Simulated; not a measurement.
Gas-phase electronic energies from the program, PBE0-D4/def2-TZVP geometries. CBS: MP2 limit from def2 TZ/QZ plus the TZ coupled-cluster correction, frozen cores. Functionals use def2-TZVPP. B3LYP here is the variant with VWN-RPA as its local correlation; programs differ in this. One conformer a species, not always the lowest.

Consider the formal exchange of groups at the Si–C bond: `N=C[Si](N)(O)F` + `CCOCN` → `CC[Si](N)(O)F` + `N=COCN`.

Problem. Is it downhill or uphill in electronic energy at CCSD(T)/CBS, and by how much? (Best estimate.)

Solution. The calculation gave: Downhill: ΔE = -42.4 kJ/mol.

Problem. What do these levels give: r2SCAN-D4, B3LYP-D4, ωB97M-V, B2PLYP, r2SCAN, B3LYP, HF/def2-TZVPP, SCS-MP2/def2-TZVPP, CCSD/def2-TZVPP, HF/CBS(def2), MP2/CBS(def2), CCSD/CBS(def2)? (Best estimate.)

Solution. The calculation gave: r2SCAN-D4 -55.3, B3LYP-D4 -48.0, ωB97M-V -48.0, B2PLYP -46.1, r2SCAN -54.9, B3LYP -45.5, HF/def2-TZVPP -37.6, SCS-MP2/def2-TZVPP -42.0, CCSD/def2-TZVPP -40.3, HF/CBS(def2) -37.4, MP2/CBS(def2) -49.0, CCSD/CBS(def2) -40.7 kJ/mol.

Largest T1 diagnostic among the species: 0.013.

In def2-TZVPP, CCSD(T) changes the Hartree–Fock value by −4.4 kJ/mol (the triples alone add −1.8 kJ/mol) and MP2 changes it by −10.9 kJ/mol.

Wall-clock times of runs on species here: CCSD(T)/def2-TZVPP single point (4 runs), 23 s to 5.2 min each. They ran on 2 to 4 threads of various AMD EPYC, Arm Neoverse and Intel Xeon processors, plus one NVIDIA H100 GPU for one of the runs. Shared hosts and GPUs; development build.
